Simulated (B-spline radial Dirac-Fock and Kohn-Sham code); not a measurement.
# Auger decay of the M1 hole in Md³⁺

System: Md³⁺ in the configuration [Rn] 5f12, inside a Watson sphere of charge -3 and radius 2.4 Å (a model of the Madelung potential; inside it an electron's potential energy is raised by 18.0 eV).

The run's input, task.json:

```json
{"items": [{
  "Z": 101,
  "q": 3,
  "cfg": [[1, 0, 2], [2, 0, 2], [2, 1, 6], [3, 0, 2], [3, 1, 6], [3, 2, 10], [4, 0, 2], [4, 1, 6], [4, 2, 10], [4, 3, 14], [5, 0, 2], [5, 1, 6], [5, 2, 10], [5, 3, 12], [6, 0, 2], [6, 1, 6]],
  "A": 258,
  "rrms": 5.8921,
  "watson": [-3, 2.4],
  "do": ["binding", "quiet", "decay"],
  "holes": ["K", "L1", "L2", "L3", "M1", "M2", "M3", "M4", "M5", "N1", "N2", "N3", "N4", "N5", "N6", "N7"]
}]}
```

Command: `python xray_run.py task.json out`

Model: a relativistic independent-particle model: LDA orbitals of the hole state, radiative multipoles to third order, Auger rates from the Coulomb interaction with a continuum orbital, Dirac-Fock energies. Program: a radial B-spline solver. Kinetic energies are configuration averages from the vacuum level; the two-hole energies are estimated from single-hole states.

```tsv
transition	kinetic energy (eV)	width (meV)	share (%)
M1-M2O3	104.7	413	2.1
M1-M2O4	233.5	243	1.2
M1-M2O5	249.3	303	1.5
M1-M3N3	387.1	562	2.8
M1-M4N1	448.1	559	2.8
M1-M5N1	721.3	745	3.7
M1-M3N5	775.0	546	2.7
M1-M4N3	1055.4	248	1.2
M1-M3N6	–	4300	21.5
M1-M3N7	–	5060	25.3
M1-M5N3	1328.9	271	1.4
M1-M3O1	1360.0	232	1.2
M1-M4N4	1374.3	182	0.9
M1-M4N5	1444.0	206	1.0
M1-M3O2	1446.4	249	1.2
M1-M5N4	1645.1	244	1.2
M1-M5N5	1718.6	316	1.6
M1-M3O6	1840.2	346	1.7
M1-M3O7	1842.8	394	2.0
M1-M4N6	–	210	1.1
M1-M4N7	–	207	1.0
M1-M5N6	–	268	1.3
M1-M5N7	–	379	1.9
M1-N1N5	4316.3	215	1.1
```

A dash stands for an energy that rests on an unreliable hole state.

Coster-Kronig rates are the weakest part of this model and often come out 1.5 to 2.5 times too large. The listed channels hold 83 % of the non-radiative rate. Summed by principal shells, of 20.0 eV in all: MMN 72.9 %, MMO 15.9 %, MNN 6.7 %, MNO 2.2 %, MMP 1.8 %, MNP 0.2 %.

Values without a named source are computed, but for edge energies of neutral atoms, which are taken from tables.
